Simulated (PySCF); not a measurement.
Species: C5H14N2.
Geometry (GFN2-xTB, Å), atoms numbered from 1 in this order:
```xyz
21
C5H14N2 angstrom
C     -3.276   -0.319    0.243
C     -2.021    0.534    0.107
C     -0.770   -0.326   -0.050
N      0.387    0.525   -0.243
N      1.558   -0.198   -0.567
C      2.418    0.634   -1.383
C      2.258   -0.716    0.594
H     -3.204   -0.968    1.113
H     -4.155    0.311    0.357
H     -3.410   -0.942   -0.638
H     -2.107    1.189   -0.761
H     -1.912    1.167    0.992
H     -0.680   -0.995    0.823
H     -0.851   -0.950   -0.943
H      0.529    1.128    0.574
H      2.827    1.493   -0.829
H      3.244    0.030   -1.754
H      1.835    1.003   -2.223
H      3.098   -1.321    0.260
H      2.638    0.087    1.249
H      1.584   -1.350    1.170
```

Computed at PBE0/pcSseg-1 (PySCF, non-relativistic), with Q(14N) = 0.02044 b: N4, 14N (I = 1): χzz = -6.922 MHz, η = 0.351; N5, 14N (I = 1): χzz = -6.995 MHz, η = 0.327.

(1) Find the zero-field quadrupole resonance frequencies of 14N at N4.

(2) Where would the pure quadrupole (NQR) lines of 14N at N5 fall for the rigid, isolated species?

Answers

(1) From ν± = (3/4)|χ|(1 ± η/3) and ν0 = |χ|η/2: ν+ 5.798 MHz, ν− 4.584 MHz, ν0 1.214 MHz (hydrazine nitrogen).

(2) From ν± = (3/4)|χ|(1 ± η/3) and ν0 = |χ|η/2: ν+ 5.818 MHz, ν− 4.674 MHz, ν0 1.144 MHz (hydrazine nitrogen).

In a crystal, neighbours and librations shift these lines. GFN2-xTB bond lengths can be off by several hundredths of an ångström, more for odd bonds, and the gradients follow them. The basis is small and wasn't made for field gradients, so the couplings can be 20 % off.

One conformer stands for the species.

Time and hardware: the PBE0/pcSseg-1 NMR shielding run behind this (21 atoms in its input) needed 27 s on one thread of Arm Neoverse V1, with a peak memory of 0.84 GiB. The host was shared with other jobs, which can slow a run.
